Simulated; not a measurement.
`C[BH][GeH2][F]` + `C=CO[SiH2][SiH3]` → `C[BH][GeH2][SiH3]` + `C=CO[SiH2]F`  (redistribution)

Computed with an electronic-structure code on PBE0-D4/def2-TZVP structures; ΔE is electronic, products minus reactants. CBS: MP2 limit from def2 TZ/QZ plus the TZ coupled-cluster correction, frozen cores. DFT in def2-TZVPP. B3LYP here is the variant with VWN-RPA as its local correlation; programs differ in this. For Ge outer-core shells are correlated without core-valence functions, which leaves a few kJ/mol of doubt a bond. Scalar relativity is left out up to krypton. One conformer a species, not always the lowest.

```
             level  ΔE (kJ/mol)  difference from CCSD(T)/CBS
            PBE-D4       -115.5                         17.1
         r2SCAN-D4       -125.4                          7.2
           PBE0-D4       -121.1                         11.5
          B3LYP-D4       -121.3                         11.3
           ωB97X-V       -117.9                         14.7
           ωB97M-V       -127.4                          5.2
            B2PLYP       -125.9                          6.7
               PBE       -115.4                         17.2
            r2SCAN       -125.5                          7.1
              PBE0       -121.0                         11.6
             B3LYP       -121.0                         11.6
     HF/def2-TZVPP       -121.8                         10.8
    MP2/def2-TZVPP       -135.6                         -3.0
SCS-MP2/def2-TZVPP       -129.2                          3.4
   CCSD/def2-TZVPP       -129.2                          3.4
CCSD(T)/def2-TZVPP       -129.1                          3.5
     HF/def2-QZVPP       -121.7                         10.9
    MP2/def2-QZVPP       -137.6                         -5.0
SCS-MP2/def2-QZVPP       -130.5                          2.1
      HF/CBS(def2)       -121.7                         10.9
     MP2/CBS(def2)       -139.2                         -6.6
    CCSD/CBS(def2)       -132.8                         -0.2
       CCSD(T)/CBS       -132.6                            0
```

Largest T1 diagnostic among the species: 0.013.

In def2-TZVPP, CCSD(T) changes the Hartree–Fock value by −7.3 kJ/mol (the triples alone add +0.2 kJ/mol) and MP2 changes it by −13.8 kJ/mol. From PBE to PBE0 (25 % exact exchange), in def2-TZVPP and without D4, ΔE moves by −5.6 kJ/mol.

CCSD(T)/CBS has its own doubt, a few kJ/mol and more with outer-core shells, so smaller differences from it don't rank the levels.

Wall times of runs on species here (10 to 13 atoms): PBE-D4/def2-TZVPP single point (4 runs), 2 to 3.3 s each; r2SCAN-D4/def2-TZVPP single point (4 runs), 3.8 to 6 s each; wB97X-V/def2-TZVPP single point (4 runs), 6 to 11 s each; B97M-V/def2-TZVPP single point, 13 s; PBE0-D4/def2-TZVP relaxation (4 runs), 25 to 73 s each; PBE0-D4/def2-TZVP vibrational analysis, 3.8 min. They ran on 4 threads of Arm Neoverse V1. The hosts were shared, so the times are rough. The program was a development build.
